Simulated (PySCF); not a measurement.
Symmetry of computed structures. Method used: PBE0-D3(BJ)/def2-SVP geometry optimisation, gas phase in PySCF 2.14.0. The symmetry is that of the one conformer found, every atom within 0.08 Å of its image; none is proved a minimum here. Atoms past krypton carry def2 core potentials. The geometries of the anions come from a basis without diffuse functions.

Problem. `[CH3:1][O:2][CH:3]=[C:4]([Cl:5])[Cl:6]` with C1–O2–C3–C4 0°, H–C1–O2–C3 -61° (nearest H): symmetry, top, dipole?

Solution. Cs; asymmetric top; symmetry number 1; 2 operations, which sort the 10 atoms into 9 sets; dipole 1.82 D, in the ab plane, which is the mirror; A, B, C = 3606, 1579, 1106 MHz.

Problem. What symmetry has `[CH3:1][N:2]([CH3:3])[AlH:4][I:5]` with H–C1–N2–C3 60° (nearest H), H–C3–N2–C1 60° (nearest H)?

Solution. Cs; near-prolate asymmetric top; symmetry number 1; 2 operations, which sort the 12 atoms into 10 sets; dipole 2.18 D, in the ab plane, which is the mirror; A, B, C = 6313, 806.1, 721.3 MHz; heavy atoms equivalent by symmetry: none.

Problem. What symmetry has `[I][Cu-][I]` ([CuI2]-)?

Solution. D∞h; linear; symmetry number 2; dipole about the centre of mass forbidden by symmetry (computed 0.00 D).

Problem. `[I][Cu][I]` [radical]: symmetry, top, dipole?

Solution. D∞h; linear; symmetry number 2; dipole forbidden by symmetry (computed 0.02 D).

Problem. What symmetry has ReOCl4, `[O]=[Re]([Cl])([Cl])([Cl])[Cl]` [radical]?

Solution. C4v; oblate symmetric top; symmetry number 4; 8 operations, which sort the 6 atoms into 3 sets; dipole 0.10 D, along the axis; A, B, C = 1189, 1187, 751.2 MHz.

For an open-shell metal species like this, the optimisation's SCF solution wasn't tested for stability and no frequencies at its level were run, so a lower state or another shape may exist.

Time and hardware: 5 timed runs behind this (PBE0-D3(BJ)/def2-SVP geometry optimisation; inputs of 3 to 12 atoms) took 17 s to 1.8 min of wall time each (median 79 s), on one thread of various AMD EPYC and Arm Neoverse processors (where recorded). Some hosts were shared with other jobs.
